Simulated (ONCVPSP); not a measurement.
# Scattering properties, ONCV potential for Th

```json
{"Element": "thorium", "Generator": "ONCVPSP 4.0.1", "Type": "optimised norm-conserving Vanderbilt (ONCV)", "Functional": "Wu-Cohen", "Relativity": "scalar-relativistic", "Frozen core": "[Xe] 4f14 5d10", "Valence charge": "12", "Reference configuration": "6s2 6p6 6d3 7s1", "Partial waves": "6s+7s: rc 2.50 bohr, ncon 3, nbas 6, qcut 5 1/bohr, 2 projectors; 6p: rc 2.80 bohr, ncon 3, nbas 7, qcut 5.5 1/bohr, 2 projectors, debl 1.2 Ha; 6d: rc 3.65 bohr, ncon 4, nbas 9, qcut 4 1/bohr, 2 projectors, debl 1.5 Ha; f scattering state at 0.02 Ha: rc 2.90 bohr, ncon 5, nbas 8, qcut 3.8 1/bohr, 1 projector", "Local potential": "polynomial inside 1.75 bohr (lpopt 4, dvloc0 -1 Ha)", "Core correction": "Teter function, fcfact 4.25, rcfact 1.2"}
```

In the f channel the program set the typed energies aside and used -0.104 Ha.

The phase is arctan(r·R′/R) of the radial function R(r), unwrapped; energies in Ha, scanned from -3 to 5 Ha. A pole is an energy at which the radial function vanishes at the test radius. The pseudo phase is shifted by a multiple of π to meet the all-electron one at the reference energy, and phase errors are pseudo minus all-electron; the curves can meet again beyond the range given. Levels narrower than the energy grid can be missing from the lists of poles.

Task: For each channel, where are the poles, and over which energies does the pseudopotential scatter like the atom?

Result:

```
channel  radius (bohr)  reference energy (Ha)  poles, all-electron      poles, pseudo  unbroken range about the reference energy with phases within 0.05 rad  phase error 1 Ha above the reference energy (rad)
      s           2.55                  -0.15          -1.48, 2.81  -1.48, 2.14, 3.10                                                              below 2.1                                             -0.005
      p           2.83                  -0.82          -0.60, 2.80  -0.60, 2.67, 4.44                                                              below 3.2                                             -0.000
      d           3.71                  -0.09     0.14, 1.97, 4.83   0.13, 1.96, 3.99                                                              below 2.8                                             -0.004
      f           2.94                  -0.10          -0.02, 2.16        -0.01, 3.35                                                              below 0.2                                             +0.923
```

Note: no bound ghost flagged; GHOST(+) flagged for s at 62.6 eV.

Phases in the d channel:

```csv
E (Ha),all-electron,pseudo
-2.98,1.444,1.444
-2.54,1.432,1.432
-2.10,1.415,1.415
-1.66,1.390,1.390
-1.22,1.349,1.349
-0.78,1.260,1.260
-0.34,0.763,0.763
0.10,-1.535,-1.535
0.54,-1.955,-1.957
0.98,-4.141,-4.143
1.42,-4.582,-4.582
1.86,-4.693,-4.693
2.30,-4.771,-4.775
2.74,-4.901,-4.943
3.18,-6.201,-7.354
3.62,-7.650,-7.770
4.06,-7.773,-7.869
4.50,-7.825,-8.048
4.94,-7.862,-10.730
```

Timing: the ONCVPSP run behind this took 5.6 s on one thread (processor not recorded).
